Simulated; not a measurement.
Reaction (ligand exchange at the Si–C bond): `Cl[SiH2][CH2][GaH2]` + `CN[SiH2]Cl` → `CN([SiH2]Cl)[SiH2]Cl` + `[CH3][GaH2]`

Computed with an electronic-structure code on PBE0-D4/def2-TZVP structures; ΔE is electronic, products minus reactants. CBS: MP2 limit from def2 TZ/QZ plus the TZ coupled-cluster correction, frozen cores. DFT in def2-TZVPP. For Ga outer-core shells are correlated without core-valence functions, which leaves a few kJ/mol of doubt a bond. Scalar relativity is left out up to krypton. One conformer a species, not always the lowest. Close contacts that the SMILES don't draw, and that count in the energies: Ga···Cl 2.78 Å in `Cl[SiH2][CH2][GaH2]`.

```csv
level,ΔE (kJ/mol)
ωB97X-V,-36.7
ωB97M-V,-35.1
CCSD/def2-TZVPP,-39.2
HF/def2-QZVPP,-49.4
```

Q: What does CCSD(T)/CBS give? (Estimate.)

A: the program gave: -36.6 kJ/mol. The listed levels differ from it by -0.1, 1.5, -2.6, -12.8 kJ/mol.

Largest T1 diagnostic among the species: 0.012.

In def2-TZVPP, CCSD(T) changes the Hartree–Fock value by +10.5 kJ/mol (the triples alone add +1.6 kJ/mol) and MP2 changes it by +9.2 kJ/mol.

CCSD(T)/CBS has its own doubt, a few kJ/mol and more with outer-core shells, so smaller differences from it don't rank the levels.

Wall-clock times of runs on species here (7 to 13 atoms): PBE0-D4/def2-TZVPP single point (4 runs), 1.6 to 4 s each on 2 to 4 threads, plus one NVIDIA H100 GPU for one of the runs; PBE0-D4/def2-TZVP vibrational analysis (2 runs), 51 s to 2.5 min each on 2 threads. They ran on AMD EPYC 7R13 or Arm Neoverse V2 (where recorded). Some hosts and some GPUs were shared, and the program was a development build.
